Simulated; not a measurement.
Q: Charge is removed step by step from the 3d down level of As, starting from [Ar] 3d(up 5, down 5) 4s2 4p3. Level of theory: scalar-relativistic Kohn-Sham, PBEsol, spin-polarised, spherical densities, finite nucleus; open shells are filled with parallel spins first; Fermi nuclear charge, rms radius 4.0968 fm (a radial shooting solver on a logarithmic mesh with Libxc functionals). At the starting occupation the eigenvalue is -40.120 eV. Estimate the energy to remove one whole electron from this level, the eigenvalue at the end, and how far E(n) bends from a straight line.

A: Delta-SCF 49.948 eV; final eigenvalue -60.362 eV; the deviation from the straight line is -2.533 eV at 0.5 electron removed, the largest on the grid computed. Slater's transition state (half an electron removed) gives 49.818 eV. Integrating minus the eigenvalue over the occupation (Janak's theorem) gives 49.959 eV. In this scalar-relativistic scheme the density is built from large components alone, so the theorem holds only approximately. The mean slope of the eigenvalue, de/dn, is 20.2 eV per electron.

Cost: 5 timed runs behind this took 0.16 to 0.17 s of wall time each (median 0.16 s), on one thread (processor not recorded).
